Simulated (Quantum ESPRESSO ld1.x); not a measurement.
Species: Es. Configuration: [Rn] 5f10 7s2 7p1 (not the ground configuration). All-electron calculation, Dirac Kohn-Sham, PBE, spin-unpolarised, spherical densities, point nucleus; open shells fill j = l - 1/2 first. Program: ld1.x of Quantum ESPRESSO 7.5.

Normalised radial functions P(r) = r R(r) (large component), r in bohr:

```
   r/bohr * 6p3/2, o 7s1/2 (the largest magnitude, 0.907, reaches the edge; | marks zero, & curves that meet)
0.0009927                             *o
 0.001378                             *o
 0.001928                             *o
 0.002698                             *o
 0.003776                             *o
 0.005242                             |&
 0.007335                             |&
  0.01026                             |o*
  0.01436                             o  *
   0.0201                            o|    *
   0.0279                           o |    *
  0.03904                           o |   *
  0.05463                             o*
  0.07645                        *    | o
   0.1061                      *      |  o
   0.1485                           * o
   0.2078                         o   |       *
   0.2908                            o|       *
   0.4069                       *     |    o
   0.5649               *             |   o
   0.7905                        o   *|
    1.106                     o       |                   *
    1.548                             |o                         *
    2.149                             |            o    *
    3.007                             |      *          o
    4.208                             | *           o
    5.888                             *      o
    8.239                             * o
    11.44                             &
       16                             &
```

6p3/2: eigenvalue -26.294 eV, 4 radial nodes at r = 0.0568, 0.159, 0.360, 0.801 bohr, <r> = 1.67 bohr, 90 % of the charge inside 2.43 bohr. 7s1/2: eigenvalue -5.776 eV, 6 radial nodes at r = 0.0134, 0.0561, 0.144, 0.314, 0.658, 1.51 bohr, <r> = 3.54 bohr, 90 % of the charge inside 5.19 bohr.

Time and hardware: the calculation behind this took 1.1 s of wall time on one thread (processor not recorded).
